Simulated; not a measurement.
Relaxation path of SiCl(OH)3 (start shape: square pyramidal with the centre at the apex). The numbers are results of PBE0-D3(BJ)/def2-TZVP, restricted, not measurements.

```xyz
8

Si     0.1619     0.0929     0.8474
Cl     2.1191     0.0929    -0.0652
O      0.1619     1.7192     0.0890
H      0.1619     1.7192    -0.8810
O     -1.4644     0.0929     0.0890
H     -1.4644     0.0929    -0.8810
O      0.1619    -1.5335     0.0890
H      0.1619    -2.2765     0.7125
```
Charge 0, spin multiplicity 1.

Energy above the end point at the optimiser's evaluations (trial steps that it rejected included):

(evaluation, kcal/mol): (1, 187.32); (3, 110.74); (5, 85.46); (7, 67.83); (9, 43.10); (11, 16.07); (14, 1.74); (16, 0.41); (18, 4.49); (20, 0.01); (22, 0.00); (24, 0.00)

Distances along the way (Å):

```csv
evaluation,Si1–O7,Si1–O3,Si1–O5
1,1.79,1.79,1.79
5,1.67,1.67,1.68
10,1.65,1.65,1.66
14,1.62,1.62,1.64
19,1.62,1.62,1.63
24,1.62,1.62,1.63
```

Outcome: the intended bonds are there, in a shape that is tetrahedral; minimum (C1). Another start of this set ends 0.47 kcal/mol lower at this level (tetrahedral; that end against this one: another conformation, Cl–Si–O–H torsions 54° against 42/80/162°; C3).
